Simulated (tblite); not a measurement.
A geometry optimisation, step by step.

Species: C5H10B2O.
Atom-mapped SMILES: `[BH2:1][C@@H:2]1[CH2:3][C@@:4]12[CH2:5][BH:6][O:7][CH2:8]2` (hydrogens: H9, H10 on B1; H11 on C2; H12, H13 on C3; H14, H15 on C5; H16 on B6; H17, H18 on C8)

Computed with GFN2-xTB (tblite), gas phase: L-BFGS steps from a force-field or distance-geometry start until the largest atomic force falls under 0.01 eV/Å. 7 of its 99 geometries are shown.

Step 0: E = -606.7026 eV, largest atomic force 2.774 eV/Å
```
atom  x, y, z in Å  |  force x, y, z in eV/Å
B1     -2.286   -0.528    0.664   -0.193   0.454  -0.619
C2     -1.228   -0.397   -0.524    0.541  -0.810   1.118
C3     -0.136   -1.493   -0.461   -0.533   0.829   0.033
C4      0.218   -0.033   -0.166   -1.454  -1.848  -0.102
C5      1.061    0.684   -1.165    0.648   0.386  -0.618
B6      2.013    1.427   -0.171   -0.727   0.825   2.547
O7      1.934    0.884    1.192   -0.093   1.200  -2.374
C8      0.655    0.311    1.276   -0.372  -0.712  -0.255
H9     -2.969   -1.491    0.746    0.259   0.245  -0.034
H10    -2.486    0.383    1.400    0.171  -0.376  -0.159
H11    -1.563   -0.183   -1.551    0.190   0.075   0.664
H12    -0.182   -2.175    0.414    0.152   0.345  -1.088
H13     0.152   -1.857   -1.458    0.052  -0.248   0.892
H14     1.647    0.000   -1.828   -0.830   0.448   0.196
H15     0.460    1.422   -1.757    0.600  -0.816   0.183
H16     2.066    2.604   -0.267    1.206  -0.244   0.026
H17    -0.053    1.046    1.722    0.407  -0.276  -0.113
H18     0.687   -0.598    1.922   -0.023   0.523  -0.296
```

Step 16: E = -608.0235 eV, largest atomic force 0.285 eV/Å
```
atom  x, y, z in Å  |  force x, y, z in eV/Å
B1     -2.349   -0.525    0.648   -0.063   0.056  -0.029
C2     -1.224   -0.481   -0.429   -0.064  -0.251  -0.118
C3     -0.138   -1.535   -0.488   -0.068   0.031   0.033
C4      0.203   -0.104   -0.170    0.113  -0.055  -0.046
C5      1.018    0.756   -1.130    0.091   0.112   0.024
B6      1.906    1.613   -0.110    0.037  -0.075  -0.081
O7      1.663    1.244    1.143   -0.068   0.106   0.021
C8      0.607    0.311    1.243    0.029  -0.030   0.027
H9     -3.065   -1.446    0.726    0.012  -0.021  -0.059
H10    -2.519    0.382    1.364   -0.045   0.063   0.075
H11    -1.603   -0.183   -1.405   -0.011  -0.013  -0.034
H12    -0.124   -2.260    0.318    0.083   0.060  -0.095
H13     0.147   -1.949   -1.452   -0.010   0.143   0.200
H14     1.664    0.156   -1.777   -0.129  -0.082   0.004
H15     0.363    1.329   -1.787    0.050   0.075  -0.016
H16     2.726    2.417   -0.310    0.009   0.017  -0.068
H17    -0.225    0.809    1.750   -0.006  -0.012   0.098
H18     0.941   -0.527    1.856    0.040  -0.127   0.063
```

Step 33: E = -608.0550 eV, largest atomic force 0.082 eV/Å
```
atom  x, y, z in Å  |  force x, y, z in eV/Å
B1     -2.387   -0.520    0.624   -0.013   0.021  -0.021
C2     -1.233   -0.496   -0.424   -0.001  -0.027   0.000
C3     -0.122   -1.521   -0.462   -0.042  -0.005   0.002
C4      0.189   -0.085   -0.155    0.038  -0.016  -0.012
C5      1.014    0.754   -1.128   -0.008   0.005   0.020
B6      1.927    1.591   -0.121   -0.016   0.048  -0.065
O7      1.634    1.292    1.140    0.043  -0.053   0.043
C8      0.618    0.315    1.257    0.001   0.006  -0.015
H9     -3.121   -1.431    0.663    0.008   0.017  -0.036
H10    -2.562    0.385    1.345   -0.011  -0.007   0.017
H11    -1.603   -0.222   -1.413    0.020  -0.012   0.012
H12    -0.077   -2.244    0.342    0.010   0.006  -0.023
H13     0.183   -1.915   -1.422   -0.004  -0.014   0.051
H14     1.584    0.114   -1.805   -0.004   0.031  -0.007
H15     0.378    1.383   -1.755   -0.006  -0.004   0.011
H16     2.752    2.385   -0.341    0.019   0.014  -0.031
H17    -0.205    0.755    1.827   -0.019  -0.028   0.033
H18     1.023   -0.535    1.819   -0.015   0.018   0.022
```

Step 49: E = -608.0645 eV, largest atomic force 0.060 eV/Å
```
atom  x, y, z in Å  |  force x, y, z in eV/Å
B1     -2.421   -0.511    0.582   -0.019  -0.002   0.002
C2     -1.219   -0.510   -0.402    0.022   0.037   0.001
C3     -0.108   -1.534   -0.417    0.023   0.010  -0.025
C4      0.200   -0.093   -0.133    0.042  -0.013  -0.008
C5      0.983    0.768   -1.119    0.000   0.016  -0.025
B6      1.928    1.599   -0.141    0.004  -0.047   0.037
O7      1.682    1.278    1.128    0.001   0.026  -0.004
C8      0.660    0.307    1.268    0.004   0.009   0.008
H9     -3.217   -1.362    0.487   -0.047   0.009   0.005
H10    -2.586    0.351    1.356    0.028  -0.023   0.043
H11    -1.559   -0.256   -1.407   -0.023  -0.030  -0.009
H12    -0.054   -2.240    0.401   -0.022   0.022  -0.020
H13     0.190   -1.951   -1.368    0.032  -0.024  -0.011
H14     1.526    0.158   -1.843   -0.012  -0.010  -0.011
H15     0.311    1.411   -1.692   -0.008   0.003  -0.047
H16     2.748    2.390   -0.391   -0.004   0.003   0.012
H17    -0.150    0.748    1.859    0.002  -0.012   0.017
H18     1.075   -0.546    1.818   -0.022   0.027   0.036
```

Step 65: E = -608.1838 eV, largest atomic force 0.511 eV/Å
```
atom  x, y, z in Å  |  force x, y, z in eV/Å
B1     -2.375   -0.578    0.583   -0.210   0.328   0.104
C2     -1.226   -0.586   -0.444    0.029   0.056   0.055
C3     -0.042   -1.547   -0.368   -0.065   0.047  -0.012
C4      0.190   -0.105   -0.130   -0.062   0.110  -0.014
C5      0.936    0.769   -1.134    0.154   0.036  -0.002
B6      1.910    1.592   -0.172    0.130   0.059  -0.061
O7      1.661    1.299    1.098   -0.002   0.134   0.066
C8      0.605    0.372    1.261    0.047   0.048   0.076
H9     -3.475   -0.620    0.165    0.114  -0.060   0.106
H10    -2.229   -0.379    1.746    0.089  -0.285  -0.415
H11    -1.517   -0.402   -1.478    0.015   0.057   0.089
H12    -0.051   -2.233    0.465    0.189  -0.009   0.019
H13     0.316   -1.963   -1.298   -0.082  -0.146  -0.007
H14     1.464    0.165   -1.870    0.019  -0.075  -0.087
H15     0.271    1.427   -1.697   -0.097  -0.093   0.075
H16     2.762    2.356   -0.420   -0.100  -0.074  -0.038
H17    -0.203    0.878    1.797   -0.043  -0.017   0.008
H18     0.996   -0.438    1.882   -0.126  -0.118   0.037
```

Step 82: E = -608.2689 eV, largest atomic force 0.063 eV/Å
```
atom  x, y, z in Å  |  force x, y, z in eV/Å
B1     -2.345   -0.588    0.591    0.016   0.000   0.013
C2     -1.232   -0.564   -0.463    0.014   0.026  -0.002
C3     -0.054   -1.532   -0.364   -0.003  -0.031   0.009
C4      0.187   -0.091   -0.143    0.001  -0.005  -0.039
C5      0.964    0.753   -1.145    0.055   0.026  -0.016
B6      1.915    1.588   -0.174    0.015   0.020   0.037
O7      1.620    1.340    1.100   -0.012  -0.013  -0.011
C8      0.554    0.421    1.252   -0.026  -0.008  -0.017
H9     -3.448   -0.335    0.292    0.011  -0.005   0.007
H10    -2.088   -0.865    1.700   -0.042  -0.014   0.009
H11    -1.509   -0.347   -1.490   -0.020   0.012  -0.008
H12    -0.026   -2.193    0.489   -0.027  -0.041   0.036
H13     0.275   -1.997   -1.282    0.039   0.025  -0.026
H14     1.498    0.126   -1.860   -0.019  -0.008  -0.028
H15     0.303    1.399   -1.728   -0.016  -0.030   0.024
H16     2.772    2.337   -0.429    0.006   0.005  -0.017
H17    -0.281    0.942    1.729   -0.001   0.031   0.025
H18     0.886   -0.387    1.912    0.009   0.009   0.005
```

Step 98: E = -608.2712 eV, largest atomic force 0.007 eV/Å
```
atom  x, y, z in Å  |  force x, y, z in eV/Å
B1     -2.345   -0.595    0.591    0.000   0.002  -0.007
C2     -1.228   -0.563   -0.461    0.001  -0.005  -0.003
C3     -0.051   -1.535   -0.362    0.001  -0.002  -0.001
C4      0.191   -0.093   -0.138   -0.004   0.001  -0.003
C5      0.966    0.749   -1.144    0.000   0.002   0.001
B6      1.921    1.585   -0.177    0.004  -0.005   0.003
O7      1.622    1.345    1.097    0.005   0.001   0.000
C8      0.554    0.428    1.253    0.000   0.004   0.000
H9     -3.439   -0.313    0.290   -0.002  -0.002   0.005
H10    -2.110   -0.910    1.693   -0.002  -0.001   0.004
H11    -1.507   -0.336   -1.486    0.000  -0.007   0.000
H12    -0.036   -2.202    0.487    0.001  -0.001   0.003
H13     0.293   -1.988   -1.280   -0.003   0.000  -0.006
H14     1.484    0.123   -1.872   -0.003   0.005   0.001
H15     0.294    1.396   -1.713    0.002   0.001   0.003
H16     2.779    2.331   -0.439    0.004   0.001   0.000
H17    -0.280    0.957    1.727   -0.001   0.006   0.002
H18     0.884   -0.373    1.923   -0.001   0.000   0.000
```

**Question.** Summarise the path.

**Answer.** The energy falls by 36.17 kcal/mol from step 0 to step 98; nine tenths of that is first reached at step 61. It rises by more than 0.2 meV at step 57. The largest force goes from 2.774 to 0.007 eV/Å. Among the bonds B6–O7 changes most, from 1.470 to 1.331 Å; the atoms move by 0.533 Å rms after alignment.

The cost below is that of the whole relaxation. Time: 0.97 s. Hardware: Arm Neoverse N1, one thread, no GPU, shared host.
